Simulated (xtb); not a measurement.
xtb input:

```bash
xtb mol.xyz --gfn 1 --sp --chrg 0 --uhf 0
```
mol.xyz:
```
8

B     -0.92049891     0.12882452    -0.02652251
N      0.72102801    -0.10090842     0.02077512
H     -1.31712121    -0.63207209    -0.87706333
H     -1.06386077     1.29338918    -0.31449670
H     -1.30555189    -0.14538387     1.08533924
H      0.94651716    -1.06267980     0.25797112
H      1.15235918     0.50227379     0.71520736
H      1.14295601     0.10670910    -0.87977095
```

Question: Which total energy does the run end on?

Answer: -7.82230 Eh (GFN1-xTB).
